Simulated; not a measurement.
The numbers below are computed, except where a source is named.
Species: the lead ion Pb4+. Configuration: [Xe] 4f14 5d(3/2: 3, 5/2: 6) 6s1 (not the ground configuration). Code: a radial shooting solver on a logarithmic mesh with Libxc functionals. Model: Dirac Kohn-Sham, relativistic LDA (MacDonald-Vosko exchange, VWN5 correlation), spin-unpolarised, spherical densities, finite nucleus; Fermi nuclear charge, rms radius 5.5012 fm.

Unscreened Slater integrals over Kohn-Sham orbitals (eV). Large and small components are both included.

\begin{tabular}{lr}
integral & value \\ \hline
F0(6s1/2,6s1/2) & 12.297 \\
F0(6s1/2,5d5/2) & 14.296 \\
G2(6s1/2,5d5/2) & 3.1901 \\
F0(6s1/2,5d3/2) & 14.386 \\
G2(6s1/2,5d3/2) & 2.9369 \\
F0(6s1/2,5p3/2) & 14.898 \\
G1(6s1/2,5p3/2) & 1.4007 \\
F0(5d5/2,5d5/2) & 19.509 \\
F2(5d5/2,5d5/2) & 10.273 \\
F4(5d5/2,5d5/2) & 6.8890 \\
F0(5d5/2,5d3/2) & 19.800 \\
F2(5d5/2,5d3/2) & 10.415 \\
G2(5d5/2,5d3/2) & 10.398 \\
G4(5d5/2,5d3/2) & 6.9754 \\
F0(5d5/2,5p3/2) & 21.547 \\
F2(5d5/2,5p3/2) & 11.028 \\
G1(5d5/2,5p3/2) & 13.601 \\
G3(5d5/2,5p3/2) & 8.4815 \\
F0(5d3/2,5d3/2) & 20.107 \\
F2(5d3/2,5d3/2) & 10.583 \\
F0(5d3/2,5p3/2) & 21.962 \\
F2(5d3/2,5p3/2) & 11.360 \\
G1(5d3/2,5p3/2) & 14.200 \\
G3(5d3/2,5p3/2) & 8.8581 \\
F0(5p3/2,5p3/2) & 24.534 \\
F2(5p3/2,5p3/2) & 13.230 \\
\end{tabular}

Cost: the calculation behind this took 0.28 s on one thread (processor not recorded).
